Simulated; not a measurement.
All-electron atom: Rb4+ in [Ar] 3d10 4s2 4p3.

Method: scalar-relativistic Kohn-Sham, LDA (Slater exchange, Perdew-Wang correlation), spin-polarised, spherical densities, finite nucleus; open shells are filled with parallel spins first (spin-orbit coupling, left out, can overturn this in heavy ions); Fermi nuclear charge, rms radius 4.2036 fm; computed with a radial shooting solver on a logarithmic mesh with Libxc functionals.

Energy parts (hartree):
| part | energy |
|---|---|
| total | -2973.07472 |
| kinetic | 3044.07490 |
| electron-nucleus | -7106.44552 |
| Hartree | 1184.85650 |
| exchange-correlation | -95.56061 |

Orbitals (lengths in bohr, moments of r in powers of bohr):
orbital,occ.,eigenvalue (hartree),<r>
1s up,1,-553.5872,0.04034
1s down,1,-553.5733,0.04034
2s up,1,-75.65263,0.1781
2s down,1,-75.64331,0.1781
2p up,3,-67.35356,0.1552
2p down,3,-67.34058,0.1552
3s up,1,-12.84501,0.5113
3s down,1,-12.82700,0.5109
3p up,3,-10.18171,0.5189
3p down,3,-10.16148,0.5183
3d up,5,-5.75866,0.5239
3d down,5,-5.73497,0.5217
4s up,1,-2.94371,1.358
4s down,1,-2.81694,1.359
4p up,3,-2.28283,1.509
4p down,0,-2.15778,1.521

The highest occupied level is 4p up at -62.119 eV. The spin density at the nucleus is -1.3508 e/bohr^3 (1s -0.6165, 2s 0.1086, 3s -0.1849, 4s -0.6580). The electron density at the nucleus is 5.555e+04 e/bohr^3 (large components only).

The run behind this took 0.21 s of wall time on one thread (processor not recorded).
